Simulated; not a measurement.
**cubic cage (HSiO1.5)7(allylSiO1.5) (charge 0, multiplicity 1)**

Method: the program with PBE0-D3(BJ)/def2-SVP // PBE-D3(BJ)/def2-SVP.

```yaml
HOMO: -7.25 eV
dipole_moment: 0.149 e·Å
LUMO: 0.21 eV
HOMO–LUMO gap: 7.46 eV
total_energy: -90827.86 eV
cost: roughly 29 core-minutes
```

```xyz
35

Si     1.5730     0.1582     0.6619
Si    -0.7499     2.3683     0.4658
Si    -2.9459     0.0970     0.8768
Si    -0.6437    -2.1020     1.0635
Si     1.4205    -0.2572    -2.4868
Si    -0.8895     1.9533    -2.6770
Si    -3.0893    -0.3243    -2.2852
Si    -0.7913    -2.5227    -2.0981
O      0.6452     1.5341     0.7886
O      0.7058    -1.1514     1.2084
O      1.9824    -0.0839    -0.9348
O     -2.0659     1.5010     0.9892
O     -0.8731     2.6477    -1.1680
O     -2.0093    -1.1954     1.3325
O     -3.4738    -0.1126    -0.6840
O     -0.7022    -2.7651    -0.4588
O      0.4869     1.0526    -2.8992
O      0.5238    -1.6497    -2.6153
O     -2.2289     0.9847    -2.8366
O     -2.1895    -1.7074    -2.4717
H     -0.7167     3.6683     1.1735
H     -4.1178     0.1879     1.7760
H     -0.5833    -3.1924     2.0627
H      2.5742    -0.3403    -3.4108
H     -0.9412     3.0229    -3.6986
H     -4.3370    -0.4495    -3.0711
H     -0.7997    -3.8345    -2.7833
C      3.1130     0.3551     1.6953
C      2.7743     0.7292     3.1098
C      2.7991    -0.1065     4.1631
H      3.7392     1.1312     1.2050
H      3.6703    -0.6038     1.6468
H      2.4359     1.7699     3.2622
H      3.1178    -1.1567     4.0579
H      2.5015     0.2297     5.1682
```
Charge 0, spin multiplicity 1.
